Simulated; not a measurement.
Results at the PBE0-D4/def2-TZVP geometry: LUMO energy (PBE/def2-TZVPP) -2.40 eV; HOMO energy (PBE0/def2-TZVPP) -7.12 eV; LUMO energy (PBE0/def2-TZVPP) -1.48 eV.

Which molecule gave them?
A. `FC1N=C[Se]1`
B. `C[SiH2][SiH2][SeH]`
C. `CC(C)=CCl`
D. `CN1BCBC1`

A. The others give `CN1BCBC1`: -1.90, -7.17, -0.87; `C[SiH2][SiH2][SeH]`: -1.22, -6.88, -0.40; `CC(C)=CCl`: -0.75, -6.85, 0.24.

Wall-clock times of runs on species here: PBE0-D4/def2-TZVP relaxation (4 runs), 17 to 65 s each. They ran on 4 threads of various AMD EPYC and Arm Neoverse processors. Shared hosts; development build.
